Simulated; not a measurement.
Reactions of C2H6BFS, SMILES `FCCBS`.

Calculated with an electronic-structure code (gas phase, PBE0-D4/def2-TZVP geometries, no zero-point term in ΔE). CCSD(T)/CBS adds triple-zeta CCSD(T) − MP2 to the extrapolated MP2 energy (def2 sets, frozen cores). This one scheme is used for every species. DFT in def2-TZVPP. For Ga outer-core shells are correlated without core-valence functions, which leaves a few kJ/mol of doubt a bond. Scalar relativity is left out up to krypton. Each species was taken in one conformer, which may not be the lowest.

| reaction | CCSD(T)/CBS(def2) (kJ/mol) |
| --- | --- |
| `FCCBS` + `CCO` → `CCOBS` + `CCF` | -127 |
| `FCCBS` + NH₃ → `NBS` + `CCF` | -110 |
| `FCCBS` + `C=CC(C)C` → `CC(C)BS` + `C=CCCF` | 9 |
| `FCCBS` + `CBS` → `SBS` + `CBCCF` | ? |
| `FCCBS` + `COCS` → `COBS` + `FCCCS` | ? |
| `FCCBS` + `[BH2][GaH2]` → `[BH2][GaH][CH2]CF` + `BS` | 2 |

Problem. Fill in the missing values. (Estimate.)

Solution. The calculation gave: `FCCBS` + `CBS` → `SBS` + `CBCCF`: +20.1 kJ/mol; `FCCBS` + `COCS` → `COBS` + `FCCCS`: -153.2 kJ/mol.

Largest T1 diagnostic: 0.015, for `BS`.

Wall-clock times of runs on species here: PBE0-D4/def2-TZVP vibrational analysis (12 runs), 7.5 s to 3.7 min each. They ran on 2 to 4 threads of AMD EPYC 7R13 or Arm Neoverse V1 (where recorded). Some shared hosts; development build.
